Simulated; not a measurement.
Born–Oppenheimer molecular dynamics of C$_{4}$H$_{12}$FGa (18 atoms, charge 0, multiplicity 1). It starts at the highest image of a converged band. Of that band: A structure lower than the last end lies on the path between it and the top, so the climb from that side starts below the end, which may itself be a saddle point or a shallow side well. A vibrational analysis at the climbing image gives one clearly imaginary mode, 228i cm⁻¹: a first-order saddle point.

Theory: RKS PBE/def2-SVP.

```yaml
ensemble: NVE (velocity Verlet)
time_step: 0.5 fs
steps_asked: 200
starting_velocities_drawn_for: 100 K
seed: 4400
```

Frames 5 fs apart, positions in Å, forces in eV/Å.

Velocities at 20 fs (Å/ps):

```
Ga -0.84 0.03 -0.46
C 0.39 0.00 -0.07
H 5.35 -7.34 -2.03
H 1.25 0.17 -6.79
C 0.83 0.13 2.73
H 3.25 5.39 -3.09
H 2.49 -1.46 0.43
H -0.35 11.42 -6.07
C -0.40 -2.63 2.17
H 0.63 -1.52 -4.61
H -3.36 -6.36 0.22
C -0.44 -2.05 1.85
H 5.09 5.41 -1.62
H -7.96 2.02 3.15
H -8.46 -3.84 2.58
H -9.70 -4.07 -0.93
F 3.21 2.95 -1.18
H 4.67 -3.55 -6.86
```

```xyz
18
Properties=species:S:1:pos:R:3:forces:R:3 time_fs=20 energy_less_start_eV=0.122 T=41
Ga 0.058 0.170 0.223 0.27 0.45 -0.27
C 0.273 0.263 2.250 -0.45 -0.12 0.12
H -0.361 -0.543 2.739 0.28 0.20 -0.03
H 1.330 0.064 2.537 -0.13 0.02 0.05
C -0.220 1.620 2.820 0.72 -0.84 0.77
H -0.216 1.634 3.950 0.11 0.04 -0.53
H 0.447 2.423 2.471 -0.02 0.33 -0.05
H -1.245 1.823 2.521 -0.64 0.28 -0.32
C 1.720 0.237 -0.930 0.13 0.17 0.89
H 1.615 -0.619 -1.585 -0.32 -0.53 -0.82
H 1.687 1.154 -1.554 0.01 -0.09 -0.08
C 3.074 0.073 -0.205 0.25 0.45 0.21
H 3.732 -0.732 -0.580 -0.09 -0.13 -0.40
H 3.696 0.988 -0.216 0.00 0.21 -0.22
H 3.010 -0.143 0.869 -0.34 -0.17 0.53
H -1.428 0.444 -0.334 0.25 -0.08 0.07
F -0.059 -2.042 0.663 -0.03 -0.32 -0.41
H -0.106 -1.678 1.536 0.00 0.13 0.49
18
Properties=species:S:1:pos:R:3:forces:R:3 time_fs=25 energy_less_start_eV=0.085 T=59
Ga 0.054 0.171 0.221 0.18 0.31 -0.20
C 0.270 0.263 2.251 -0.14 0.30 -0.18
H -0.311 -0.559 2.731 -0.17 -0.11 0.25
H 1.330 0.068 2.513 0.06 0.07 0.10
C -0.213 1.615 2.834 -0.31 0.19 -1.17
H -0.193 1.661 3.925 -0.05 -0.06 0.61
H 0.452 2.439 2.472 -0.15 -0.17 0.08
H -1.258 1.891 2.480 0.68 -0.28 0.33
C 1.719 0.221 -0.915 -0.24 -0.94 -0.63
H 1.588 -0.640 -1.655 -0.04 0.64 0.53
H 1.674 1.123 -1.562 0.08 0.04 0.05
C 3.074 0.067 -0.191 0.02 0.22 0.58
H 3.742 -0.716 -0.625 -0.24 0.11 0.03
H 3.655 1.017 -0.218 -0.06 -0.10 0.04
H 2.945 -0.176 0.904 0.17 0.02 -0.53
H -1.438 0.414 -0.328 0.25 -0.03 0.04
F -0.043 -2.030 0.654 -0.08 0.02 0.61
H -0.083 -1.680 1.560 0.03 -0.21 -0.55
18
Properties=species:S:1:pos:R:3:forces:R:3 time_fs=30 energy_less_start_eV=0.117 T=44
Ga 0.051 0.173 0.217 0.60 0.18 0.08
C 0.264 0.267 2.249 0.04 -0.14 0.15
H -0.283 -0.578 2.767 -0.03 0.26 -0.06
H 1.334 0.088 2.509 -0.07 0.08 0.01
C -0.207 1.611 2.835 0.75 -0.05 0.64
H -0.180 1.674 3.965 -0.11 -0.17 -0.62
H 0.441 2.436 2.485 0.30 0.06 -0.06
H -1.191 1.914 2.487 -0.90 -0.04 -0.08
C 1.713 0.193 -0.907 -0.19 0.76 0.15
H 1.546 -0.581 -1.658 0.01 -0.78 -0.31
H 1.678 1.099 -1.557 0.04 0.10 0.22
C 3.073 0.066 -0.171 -0.64 0.19 -0.88
H 3.710 -0.687 -0.671 0.17 -0.10 0.14
H 3.607 1.033 -0.213 0.12 0.01 0.22
H 2.910 -0.216 0.873 0.29 -0.17 0.49
H -1.402 0.377 -0.317 -0.31 0.08 -0.17
F -0.028 -2.019 0.649 -0.03 -0.51 -0.58
H -0.058 -1.703 1.536 -0.04 0.21 0.66
18
Properties=species:S:1:pos:R:3:forces:R:3 time_fs=35 energy_less_start_eV=0.084 T=60
Ga 0.050 0.176 0.214 0.19 0.03 0.16
C 0.260 0.269 2.249 0.19 0.02 0.05
H -0.271 -0.554 2.799 -0.13 -0.02 -0.05
H 1.330 0.124 2.508 0.08 -0.08 -0.03
C -0.193 1.609 2.839 -0.67 0.57 -0.95
H -0.188 1.651 3.930 0.03 -0.09 0.64
H 0.477 2.432 2.492 -0.10 -0.13 0.03
H -1.236 1.907 2.504 0.59 -0.25 0.22
C 1.703 0.173 -0.901 -0.24 0.03 -0.41
H 1.515 -0.632 -1.676 0.30 0.26 0.54
H 1.690 1.099 -1.510 -0.07 0.09 -0.08
C 3.060 0.067 -0.162 -0.45 -0.45 -0.06
H 3.707 -0.669 -0.684 0.18 0.09 0.15
H 3.582 1.046 -0.161 0.04 -0.08 0.14
H 2.943 -0.280 0.899 0.19 0.15 -0.37
H -1.420 0.357 -0.340 -0.05 0.08 -0.06
F -0.014 -2.012 0.642 -0.06 -0.10 0.76
H -0.037 -1.708 1.566 0.00 -0.14 -0.69
18
Properties=species:S:1:pos:R:3:forces:R:3 time_fs=40 energy_less_start_eV=0.091 T=56
Ga 0.049 0.178 0.211 -0.37 0.05 0.18
C 0.258 0.271 2.250 0.26 0.07 -0.04
H -0.284 -0.528 2.817 -0.04 -0.13 -0.12
H 1.336 0.143 2.501 -0.05 -0.18 -0.04
C -0.188 1.615 2.834 0.20 -0.25 0.87
H -0.189 1.609 3.965 0.16 0.08 -0.54
H 0.502 2.414 2.502 -0.12 0.21 -0.01
H -1.215 1.862 2.551 -0.44 0.28 -0.27
C 1.689 0.158 -0.899 0.26 0.73 0.33
H 1.540 -0.666 -1.615 0.03 -0.13 -0.24
H 1.686 1.111 -1.476 -0.10 -0.26 -0.20
C 3.040 0.061 -0.158 0.36 -0.23 -0.07
H 3.744 -0.634 -0.668 0.00 0.16 -0.11
H 3.562 1.041 -0.080 -0.14 -0.06 -0.09
H 3.011 -0.325 0.881 -0.30 -0.06 0.14
H -1.449 0.355 -0.377 0.36 0.04 0.12
F 0.000 -2.009 0.639 -0.04 -0.59 -0.65
H -0.020 -1.719 1.532 -0.03 0.27 0.75
18
Properties=species:S:1:pos:R:3:forces:R:3 time_fs=45 energy_less_start_eV=0.074 T=64
Ga 0.047 0.181 0.209 -0.12 -0.08 0.36
C 0.262 0.274 2.250 -0.01 -0.10 -0.22
H -0.306 -0.527 2.807 0.12 0.05 -0.18
H 1.336 0.121 2.486 0.00 -0.13 0.05
C -0.182 1.618 2.839 -0.46 -0.07 -0.27
H -0.157 1.583 3.935 0.06 0.17 0.47
H 0.496 2.434 2.512 -0.17 0.07 -0.03
H -1.240 1.865 2.555 0.41 0.08 0.02
C 1.680 0.154 -0.892 0.43 -0.16 0.11
H 1.577 -0.712 -1.587 -0.16 0.24 -0.04
H 1.661 1.079 -1.495 0.03 0.00 -0.35
C 3.025 0.050 -0.153 0.50 -0.03 0.34
H 3.784 -0.567 -0.677 -0.08 -0.02 -0.25
H 3.518 1.031 -0.014 -0.08 0.23 -0.05
H 3.017 -0.380 0.875 -0.38 -0.08 -0.07
H -1.409 0.364 -0.391 -0.02 0.08 0.01
F 0.013 -2.011 0.635 -0.09 -0.09 0.79
H -0.006 -1.701 1.556 0.00 -0.16 -0.69
18
Properties=species:S:1:pos:R:3:forces:R:3 time_fs=50 energy_less_start_eV=0.032 T=85
Ga 0.045 0.184 0.209 0.23 0.10 0.36
C 0.266 0.277 2.245 0.09 0.12 -0.43
H -0.312 -0.526 2.761 -0.14 -0.14 0.10
H 1.334 0.072 2.482 -0.04 0.09 0.07
C -0.182 1.620 2.844 0.27 0.03 0.45
H -0.113 1.596 3.963 -0.15 0.14 -0.31
H 0.457 2.470 2.514 0.04 -0.15 -0.05
H -1.215 1.891 2.555 -0.15 -0.07 0.08
C 1.679 0.150 -0.884 0.26 -0.08 -0.70
H 1.576 -0.723 -1.577 -0.19 0.12 0.16
H 1.644 1.030 -1.579 0.17 -0.19 0.20
C 3.021 0.040 -0.143 0.34 0.48 0.08
H 3.802 -0.498 -0.733 -0.20 0.01 0.14
H 3.449 1.056 0.043 -0.11 -0.21 0.11
H 2.943 -0.453 0.857 0.05 -0.02 -0.28
H -1.373 0.391 -0.405 -0.36 0.08 -0.10
F 0.026 -2.015 0.634 -0.07 -0.51 -0.53
H 0.005 -1.691 1.518 -0.03 0.19 0.66
18
Properties=species:S:1:pos:R:3:forces:R:3 time_fs=55 energy_less_start_eV=0.037 T=82
Ga 0.044 0.187 0.209 -0.12 0.35 -0.08
C 0.270 0.280 2.234 -0.35 -0.20 0.08
H -0.337 -0.541 2.728 0.09 0.25 -0.03
H 1.325 0.041 2.493 0.01 0.16 0.03
C -0.178 1.621 2.854 0.02 0.04 -0.13
H -0.100 1.639 3.959 -0.08 -0.06 0.10
H 0.428 2.479 2.502 0.26 -0.06 -0.12
H -1.214 1.901 2.572 -0.10 -0.21 0.10
C 1.684 0.145 -0.886 0.02 -0.01 -0.30
H 1.532 -0.727 -1.545 -0.06 -0.47 -0.05
H 1.663 0.959 -1.634 0.14 0.37 0.04
C 3.021 0.038 -0.133 -0.68 0.32 -0.47
H 3.789 -0.432 -0.770 0.26 -0.13 0.09
H 3.366 1.053 0.126 0.21 0.09 0.26
H 2.875 -0.540 0.793 0.34 -0.18 0.18
H -1.404 0.434 -0.433 0.14 -0.05 0.16
F 0.037 -2.025 0.633 -0.10 0.05 0.66
H 0.011 -1.668 1.535 -0.01 -0.25 -0.52
18
Properties=species:S:1:pos:R:3:forces:R:3 time_fs=60 energy_less_start_eV=0.013 T=94
Ga 0.042 0.192 0.209 -0.07 0.61 -0.26
C 0.269 0.281 2.223 -0.18 0.18 0.34
H -0.353 -0.517 2.696 -0.11 -0.13 0.18
H 1.317 0.045 2.511 0.01 0.07 -0.06
C -0.172 1.624 2.861 -0.19 0.16 -0.47
H -0.103 1.669 3.969 0.12 -0.19 0.00
H 0.446 2.467 2.468 -0.11 -0.14 0.09
H -1.236 1.869 2.608 0.28 -0.09 0.02
C 1.688 0.139 -0.897 -0.27 -0.42 -0.78
H 1.482 -0.800 -1.508 0.32 0.50 0.35
H 1.713 0.948 -1.667 -0.05 -0.08 0.19
C 3.011 0.042 -0.130 -0.21 -0.28 0.15
H 3.819 -0.383 -0.775 0.00 0.24 0.25
H 3.320 1.045 0.259 0.04 -0.38 -0.08
H 2.884 -0.650 0.748 0.29 0.29 -0.27
H -1.411 0.466 -0.429 0.22 -0.12 0.19
F 0.047 -2.035 0.636 -0.08 -0.28 -0.32
H 0.013 -1.676 1.511 -0.02 0.07 0.48
18
Properties=species:S:1:pos:R:3:forces:R:3 time_fs=65 energy_less_start_eV=0.018 T=91
Ga 0.040 0.198 0.208 0.52 0.48 -0.08
C 0.264 0.284 2.220 -0.28 -0.06 0.53
H -0.382 -0.510 2.699 0.17 0.03 0.02
H 1.312 0.062 2.516 0.00 -0.08 -0.07
C -0.169 1.627 2.862 0.20 -0.55 0.14
H -0.081 1.659 3.979 0.16 -0.11 -0.33
H 0.452 2.437 2.446 -0.02 0.33 0.01
H -1.226 1.824 2.644 -0.35 0.28 -0.19
C 1.688 0.128 -0.919 0.11 0.52 0.77
H 1.492 -0.815 -1.428 0.09 -0.57 -0.67
H 1.750 0.935 -1.671 -0.19 0.01 -0.19
C 2.996 0.041 -0.126 0.17 -0.31 -0.04
H 3.860 -0.288 -0.739 0.08 0.19 -0.21
H 3.287 0.978 0.384 -0.06 0.21 -0.06
H 2.953 -0.722 0.667 -0.17 -0.23 0.31
H -1.381 0.472 -0.387 -0.32 -0.04 -0.07
F 0.056 -2.047 0.638 -0.12 0.09 0.45
H 0.013 -1.690 1.533 0.03 -0.18 -0.32
18
Properties=species:S:1:pos:R:3:forces:R:3 time_fs=70 energy_less_start_eV=-0.005 T=103
Ga 0.040 0.206 0.207 0.34 0.28 -0.09
C 0.254 0.286 2.226 0.01 -0.12 0.09
H -0.380 -0.504 2.711 0.06 -0.06 0.03
H 1.307 0.064 2.505 0.00 -0.07 -0.03
C -0.164 1.623 2.860 -0.46 0.12 -0.75
H -0.022 1.623 3.949 0.03 0.08 0.40
H 0.442 2.461 2.435 -0.22 -0.10 0.15
H -1.253 1.831 2.649 0.55 0.06 0.14
C 1.690 0.121 -0.930 -0.07 -0.81 0.05
H 1.535 -0.881 -1.453 0.13 0.82 0.06
H 1.747 0.917 -1.704 -0.13 -0.13 0.01
C 2.985 0.034 -0.120 0.78 -0.30 0.49
H 3.904 -0.147 -0.737 -0.31 0.06 -0.06
H 3.234 0.937 0.489 -0.28 -0.02 -0.18
H 2.991 -0.814 0.622 -0.21 0.29 -0.32
H -1.410 0.467 -0.356 -0.15 -0.04 -0.06
F 0.063 -2.060 0.643 -0.10 -0.11 -0.06
H 0.018 -1.730 1.532 0.00 0.03 0.15
18
Properties=species:S:1:pos:R:3:forces:R:3 time_fs=75 energy_less_start_eV=-0.007 T=104
Ga 0.040 0.215 0.206 -0.19 0.01 -0.23
C 0.244 0.287 2.233 0.24 -0.22 -0.39
H -0.364 -0.512 2.729 -0.08 -0.05 0.00
H 1.301 0.052 2.486 0.01 0.06 0.02
C -0.164 1.619 2.849 0.60 -0.03 0.94
H 0.035 1.606 3.963 -0.29 0.19 -0.52
H 0.398 2.480 2.448 0.26 0.06 -0.14
H -1.213 1.860 2.675 -0.68 0.02 0.03
C 1.690 0.103 -0.938 0.09 0.35 0.43
H 1.597 -0.830 -1.498 -0.23 -0.62 -0.36
H 1.716 0.878 -1.736 0.05 0.15 0.25
C 2.987 0.023 -0.108 -0.04 0.71 -0.37
H 3.894 0.004 -0.752 -0.01 -0.18 0.03
H 3.125 0.902 0.559 -0.08 -0.03 0.02
H 2.987 -0.871 0.533 0.09 -0.28 0.16
H -1.468 0.453 -0.339 0.36 -0.05 0.07
F 0.070 -2.074 0.648 -0.09 -0.08 0.05
H 0.024 -1.768 1.547 -0.01 0.02 0.00
```

Of the whole run (100 fs, mean temperature of the second half 85 K): The conserved energy stayed within 0.064 meV per atom of its start (net change 0.03 meV per atom), so the integration is sound. A run of 0.1 ps of so small a system gives no equilibrium averages. The orbitals stay closed-shell, which can raise the energy where a bond breaks towards radicals; this wasn't checked here.

The run took 13 min on 4 threads of Arm Neoverse N1, with other jobs on the host, peak memory 0.26 GiB.
